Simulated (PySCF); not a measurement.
Ge(F)(SH) (FGeHS), SMILES [F][Ge][SH] (connectivity only; charge and spin as stated), neutral, multiplicity 1. Atoms are numbered in the order given.

```xyz
4

Ge     0.4473     0.5195     0.0000
F     -1.1643     1.2539     0.0000
S     -0.2990    -1.6121     0.0000
H      0.9490    -2.1160     0.0000
```

Coordinates come from a B3LYP-D3(BJ)/def2-TZVP optimisation. Other conformers were not sampled.

Calculation: PySCF with B3LYP/def2-TZVPD.

Mulliken values depend strongly on the basis, most of all with diffuse functions as here. ESP charges are fitted to the potential on shells at 1.4 to 2.0 van der Waals radii. Atomic charges (e):

```tsv
atom	ESP fit	Mulliken	meta-Löwdin	IAO
Ge1	?	0.58	0.64	0.68
F2	?	-0.37	-0.51	-0.53
S3	?	-0.37	-0.23	-0.25
H4	?	0.17	0.10	0.10
```

Problem. Fill in the missing entries. (The exact figures need the calculation; the answer reports its results.)

Solution. 
- Ge1, ESP fit: 0.28
- F2, ESP fit: -0.22
- S3, ESP fit: -0.20
- H4, ESP fit: 0.14
